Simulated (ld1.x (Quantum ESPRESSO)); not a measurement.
Building the ultrasoft potential for fermium (Fm) (PBE, scalar-relativistic).

Input for ld1.x (Quantum ESPRESSO) 7.5:

```
&input
   title='Fm', zed=100., rel=1, dft='PBE', iswitch=3,
   config='[Rn] 5f12 6d0 7s2 7p0',
   nld=4, rlderiv=4.30, eminld=-2.0, emaxld=5.0, deld=0.02
 /
 &inputp
   pseudotype=3, tm=.true., lloc=-1, rcloc=2.55,
   nlcc=.false.,
   which_augfun='PSQ', rmatch_augfun=1.15,
   file_pseudopw='Fm.UPF', file_wfcaegen='ae.wfc', file_wfcncgen='nc.wfc', file_beta='beta', file_chi='chi', file_wfcusgen='us.wfc'
 /
8
7S  1  0   2.00   0.00  1.80  2.45  0.0
7S  1  0   0.00   1.95  1.80  2.45  0.0
7P  2  1   0.00   0.00  3.05  3.80  0.0
7P  2  1   0.00   1.95  3.05  3.80  0.0
6D  3  2   0.00   0.00  3.20  3.95  0.0
6D  3  2   0.00   1.15  3.20  3.95  0.0
5F  4  3  12.00   0.00  1.10  1.20  0.0
5F  4  3   0.00   1.55  1.10  1.20  0.0
 &test
   configts(1)='5f12 6d0 7s2 7p0'
 /
```

Command:

```bash
ld1.x < Fm.in > Fm.out
```

Resulting log (shortened: banner, matrices, multipoles, cross overlaps and the repeated all-electron block are left out):

```
[... start of the log left out ...]
      Wfc-us  7S rcutus= 2.447  Estimated cut-off energy=     9.24 Ry
      Wfc-us  7P rcutus= 3.838  Estimated cut-off energy=     4.80 Ry
      Wfc-us  7P rcutus= 3.838  Estimated cut-off energy=     9.14 Ry
      Wfc-us  6D rcutus= 3.935  Estimated cut-off energy=     7.32 Ry
      Wfc-us  6D rcutus= 3.935  Estimated cut-off energy=     6.71 Ry
      Wfc-us  5F rcutus= 1.185  Estimated cut-off energy=   111.78 Ry
      Wfc-us  5F rcutus= 1.185  Estimated cut-off energy=   121.40 Ry

     Q pseudized with Bessel functions
     Expected ecutrho=     458.1945 due to l1=  3   l2=  3

       Warning: n=1, l=0 expected 0 nodes, found 1
       Setting wfc to zero for this iteration
       (This warning will only be printed once per wavefunction)

       Zero norm: self consistency problem; state:  3 (l=  0, j=0.0)

     ------------------- End of pseudopotential generation -------------------

     Computing logarithmic derivative in   4.32149
       Zero norm: self consistency problem; state:  3 (l=  0, j=0.0)

       Warning: n=4, l=3 expected 0 nodes, found 1
       Setting wfc to zero for this iteration
       (This warning will only be printed once per wavefunction)

       Zero norm: self consistency problem; state:  1 (l=  3, j=0.0)
       Zero norm: self consistency problem; state:  3 (l=  0, j=0.0)
       Zero norm: self consistency problem; state:  3 (l=  0, j=0.0)

 %%%%%%%%%%%%%%%%%%%%%%%%%%%%%%%%%%%%%%%%%%%%%%%%%%%%%%%%%%%%%%%%%%%%%%%%%%%%%%
     Error in routine chargeps (1):
     negative rho
 %%%%%%%%%%%%%%%%%%%%%%%%%%%%%%%%%%%%%%%%%%%%%%%%%%%%%%%%%%%%%%%%%%%%%%%%%%%%%%

     stopping ...
```

The run stopped because the pseudo-density turned negative during the self-consistent test, most likely because a state had been found with a wrong node count and its wave set to zero before.

The run took about 1 s on one core of a shared server CPU.
